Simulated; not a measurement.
`N[SiH]1[O][GeH2]1`. Total charge 0; spin multiplicity 1.

Z-matrix (Å, degrees):
```
Si
O 1 1.629
Ge 1 2.283 2 55.7
N 1 1.688 2 117.8 3 118.4
H 1 1.482 2 120.0 3 -109.3
H 3 1.542 1 125.6 2 -79.1
H 3 1.542 1 123.1 2 79.8
H 4 1.006 1 123.6 2 -41.2
H 4 1.006 1 121.8 2 153.3
```

(1) What are the harmonic wavenumbers in cm⁻¹ at PBE0-D4/def2-TZVP (finite differences of forces, unscaled)? (Estimate.)

(2) Is this a minimum?

(3) Give the ideal-gas thermochemistry at 298.15 K and 1 bar (rigid rotor, harmonic oscillator; point group C1, symmetry number 1).

(4) And at 400, 500, 600, 800 and 1000 K?

Results:

(1) Computed: 154, 213, 288, 341, 355, 405, 497, 590, 636, 717, 731, 861, 886, 906, 1012, 1572, 2113, 2125, 2233, 3620, 3723.

(2) Yes, all 21 modes are real.

(3) Zero-point energy 143.4 kJ/mol; H(298) − E = 162.8 kJ/mol; entropy 331.4 J/(mol·K), of which translation 170.1, rotation 110.9, vibration 50.4; G(298) − E = 64.0 kJ/mol.

(4) 
| T (K) | H − E (kJ/mol) | S (J/mol/K) | G − E (kJ/mol) |
| --- | --- | --- | --- |
| 400 | 174.3 | 364.6 | 28.5 |
| 500 | 187.2 | 393.3 | -9.4 |
| 600 | 201.2 | 418.8 | -50.1 |
| 800 | 231.7 | 462.6 | -138.3 |
| 1000 | 264.7 | 499.3 | -234.6 |

Wall-clock times of runs on this molecule (9 atoms): PBE0-D4/def2-TZVP relaxation, 28 s; PBE0-D4/def2-TZVP vibrational analysis, 1.8 min. They ran on 4 threads of Intel Xeon Platinum 8175M. The hosts were shared, so the times are rough. The program was a development build.
